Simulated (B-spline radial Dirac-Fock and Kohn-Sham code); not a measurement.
**Magnetic form factor of the 6d shell of Th**

System: atomic thorium, 1s2 2s2 2p6 3s2 3p6 3d10 4s2 4p6 4d10 4f14 5s2 5p6 5d10 6s2 6p6 6d3 7s1 (not the ground configuration).

Model: Dirac-Fock orbitals of the configuration average with a finite nucleus. Program: a radial atomic solver. ⟨j_K⟩ is the integral of the 6d radial density with the spherical Bessel function j_K(4πsr), s = sin θ/λ.

```
s (Å⁻¹)     ⟨j0⟩     ⟨j2⟩     ⟨j4⟩
      0   1.0000   0.0000   0.0000
   0.05   0.7947   0.0776   0.0032
    0.1   0.4079   0.1901   0.0299
   0.15   0.1262   0.2162   0.0730
    0.2  -0.0022   0.1728   0.1028
   0.25  -0.0347   0.1099   0.1091
    0.3  -0.0264   0.0564   0.0974
   0.35  -0.0082   0.0208   0.0769
    0.4   0.0068   0.0017   0.0547
   0.45   0.0151  -0.0057   0.0351
    0.5   0.0175  -0.0060   0.0198
    0.6   0.0122   0.0009   0.0026
    0.7   0.0042   0.0070  -0.0019
    0.8  -0.0008   0.0087  -0.0005
    0.9  -0.0024   0.0073   0.0023
      1  -0.0017   0.0048   0.0044
    1.1  -0.0003   0.0023   0.0052
    1.2   0.0011   0.0006   0.0049
    1.4   0.0025  -0.0007   0.0030
    1.6   0.0022  -0.0002   0.0010
```

Radial moments of the shell: ⟨r²⟩ = 12.66, ⟨r⁴⟩ = 305.3, ⟨r⁶⟩ = 13010 in powers of bohr.

Values without a named source are computed, but for edge energies of neutral atoms, which are taken from tables.
